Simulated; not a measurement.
Reactions of `C#[C][SnH2][C]#C`.

Isolated molecules relaxed with PBE0-D4/def2-TZVP; ΔE leaves out vibrations. CCSD(T)/CBS is the MP2 limit (def2-TZVPP, def2-QZVPP) plus CCSD(T) − MP2 in def2-TZVPP, frozen cores. This one scheme is used for every species, atoms too. DFT in def2-TZVPP. No spin–orbit coupling; open shells (•) take unrestricted orbitals. Spin–orbit coupling would lower the free atoms: a little for C; strongly for Sn. Elements past krypton have def2 core potentials. Bonds to Sn, Zr are less sure, by a few kJ/mol each and by 10 to 20 or more in all where they break to atoms, as the def2 sets lack core-valence functions. One conformer a species, not always the lowest.

```tsv
reaction	HF/CBS(def2) (kcal/mol)	ωB97X-V (kcal/mol)
`C#[C][SnH2][C]#C` + `CC(N)=O` → `C#[C][SnH3]` + `C#CNC(C)=O`	20.3	18.1
`C#[C][SnH2][C]#C` + `CB(C)F` → `C#[C][SnH2][CH3]` + `C#CB(C)F`	-1.1	-1.7
`C#[C][SnH2][C]#C` + CH₄ → `C#[C][SnH2][CH3]` + `C#C`	10.0	8.4
`C#[C][SnH2][C]#C` + `[F][AlH][F]` → `C#[C][SnH3]` + `C#[C][Al]([F])[F]`	-10.5	-9.9
`C#[C][SnH2][C]#C` + H–F → `C#[C][SnH2][F]` + `C#C`	-13.0	-11.1
`C#[C][SnH2][C]#C` + `C=C=N` → `C#CN=C=C` + `C#[C][SnH3]`	20.2	17.8
`C#[C][SnH2][C]#C` → 4 C• + 4 H• + Sn•	603.2	847.4
`C#[C][SnH2][C]#C` + `[F][AlH2]` → `C#[C][AlH][F]` + `C#[C][SnH3]`	-12.0	-11.6
`C#[C][SnH2][C]#C` + `[F][Zr]([F])([Cl])[Cl]` → `C#[C][SnH2][F]` + `C#[C][Zr]([F])([Cl])[Cl]`	25.3	27.5
```

(1) Give the CCSD(T)/CBS values in the same order. (Estimate.)

Largest T1 diagnostic: 0.017, for `[F][Zr]([F])([Cl])[Cl]`.

Answers

(1) The program gave: 21.4, -2.4, 8.1, -9.1, -8.3, 21.1, 851.8, -10.8, 26.1 kcal/mol.

Wall-clock times of runs on species here (2 to 11 atoms): PBE0-D4/def2-TZVPP single point (19 runs), 0.15 to 4.6 s each; PBE0-D4/def2-TZVP vibrational analysis (18 runs), 1.2 s to 3.2 min each. They ran on 2 to 4 threads of various AMD EPYC, Arm Neoverse and Intel Xeon processors (where recorded). Some hosts were shared, and the program was a development build.
